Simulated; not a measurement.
The numbers below are computed, except where a source is named.
All-electron atom: Rg I in [Rn] 5f14 6d10 7s0.75 7p0.25 (fractional occupations, a model configuration). Code: a radial shooting solver on a logarithmic mesh with Libxc functionals. Model: Dirac Kohn-Sham, PBEsol, spin-unpolarised, spherical densities, finite nucleus; open shells fill j = l - 1/2 first; Fermi nuclear charge, rms radius 6.05 fm (estimated from 0.836 A^(1/3) + 0.57 fm).

Unscreened Slater integrals over Kohn-Sham orbitals (cm^-1). Large and small components are both included. Empty in this configuration: 7p3/2.

| integral | value |
|---|---|
| F0(7p1/2,7p1/2) | 57233 |
| F0(7p1/2,6d5/2) | 69590 |
| G3(7p1/2,6d5/2) | 15638 |
| F0(7p1/2,6d3/2) | 70818 |
| G1(7p1/2,6d3/2) | 19179 |
| F0(7p1/2,7s1/2) | 65059 |
| G1(7p1/2,7s1/2) | 40388 |
| F0(7p1/2,7p3/2) | 43282 |
| G2(7p1/2,7p3/2) | 17557 |
| F0(6d5/2,6d5/2) | 103370 |
| F2(6d5/2,6d5/2) | 53360 |
| F4(6d5/2,6d5/2) | 35169 |
| F0(6d5/2,6d3/2) | 108090 |
| F2(6d5/2,6d3/2) | 55822 |
| G2(6d5/2,6d3/2) | 55471 |
| G4(6d5/2,6d3/2) | 36707 |
| F0(6d5/2,7s1/2) | 86407 |
| G2(6d5/2,7s1/2) | 32913 |
| F0(6d5/2,7p3/2) | 47567 |
| F2(6d5/2,7p3/2) | 12558 |
| G1(6d5/2,7p3/2) | 6514.4 |
| G3(6d5/2,7p3/2) | 4643.5 |
| F0(6d3/2,6d3/2) | 113510 |
| F2(6d3/2,6d3/2) | 59248 |
| F0(6d3/2,7s1/2) | 88819 |
| G2(6d3/2,7s1/2) | 29270 |
| F0(6d3/2,7p3/2) | 47937 |
| F2(6d3/2,7p3/2) | 11280 |
| G1(6d3/2,7p3/2) | 4515.1 |
| G3(6d3/2,7p3/2) | 3456.2 |
| F0(7s1/2,7s1/2) | 77449 |
| F0(7s1/2,7p3/2) | 46265 |
| G1(7s1/2,7p3/2) | 15286 |
| F0(7p3/2,7p3/2) | 36218 |
| F2(7p3/2,7p3/2) | 17990 |

Run time: the calculation behind this needed 0.23 s on one thread (processor not recorded).
